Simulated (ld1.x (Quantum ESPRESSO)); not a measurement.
**Building the ultrasoft potential for titanium (PBE, scalar-relativistic).**

Input for ld1.x (Quantum ESPRESSO) 7.5:

```
&input
   title='Ti', zed=22., rel=1, dft='PBE', iswitch=3,
   config='[Ar] 3d2 4s1.75 4p0.25',
   nld=3, rlderiv=2.70, eminld=-5.0, emaxld=5.0, deld=0.02
 /
 &inputp
   pseudotype=3, tm=.true., lloc=-2, rcloc=2.10,
   nlcc=.false.,
   which_augfun='PSQ', rmatch_augfun_nc=.true.,
   file_pseudopw='Ti.UPF', file_wfcaegen='ae.wfc', file_wfcncgen='nc.wfc', file_beta='beta', file_chi='chi', file_wfcusgen='us.wfc'
 /
6
4S  1  0   1.75   0.00  2.00  2.50  0.0
4S  1  0   0.00   0.95  2.00  2.50  0.0
3P  2  1   6.00   0.00  1.50  1.60  0.0
4P  3  1   0.25   0.00  1.50  1.60  0.0
3D  3  2   2.00   0.00  1.55  2.15  0.0
3D  3  2   0.00   2.55  1.55  2.15  0.0
 &test
   configts(1)='3p6 3d2 4s1.75 4p0.25'
 /
```

Command:

```bash
ld1.x < Ti.in > Ti.out
```

Resulting log (shortened: banner, matrices, multipoles, cross overlaps and the repeated all-electron block are left out):

```
[... start of the log left out ...]

       Warning: n=1, l=0 expected 0 nodes, found 1
       Setting wfc to zero for this iteration
       (This warning will only be printed once per wavefunction)

       Zero norm: self consistency problem; state:  3 (l=  0, j=0.0)

     ------------------- End of pseudopotential generation -------------------

     Computing logarithmic derivative in   2.69185
       Zero norm: self consistency problem; state:  3 (l=  0, j=0.0)

       Warning: n=2, l=1 expected 0 nodes, found 1
       Setting wfc to zero for this iteration
       (This warning will only be printed once per wavefunction)

       Zero norm: self consistency problem; state:  3 (l=  0, j=0.0)
       Zero norm: self consistency problem; state:  1 (l=  1, j=0.0)

       Warning: n=3, l=2 expected 0 nodes, found 1
       Setting wfc to zero for this iteration
       (This warning will only be printed once per wavefunction)

       Zero norm: self consistency problem; state:  3 (l=  0, j=0.0)
       Zero norm: self consistency problem; state:  3 (l=  0, j=0.0)
       Zero norm: self consistency problem; state:  3 (l=  0, j=0.0)
       Zero norm: self consistency problem; state:  1 (l=  1, j=0.0)
       Zero norm: self consistency problem; state:  2 (l=  2, j=0.0)
       Zero norm: self consistency problem; state:  3 (l=  0, j=0.0)

 %%%%%%%%%%%%%%%%%%%%%%%%%%%%%%%%%%%%%%%%%%%%%%%%%%%%%%%%%%%%%%%%%%%%%%%%%%%%%%
     Error in routine chargeps (1):
     negative rho
 %%%%%%%%%%%%%%%%%%%%%%%%%%%%%%%%%%%%%%%%%%%%%%%%%%%%%%%%%%%%%%%%%%%%%%%%%%%%%%

     stopping ...
```

The run stopped because the pseudo-density turned negative during the self-consistent test, most likely because a state had been found with a wrong node count and its wave set to zero before.

The run took about 0.61 s on one core of a shared server CPU.
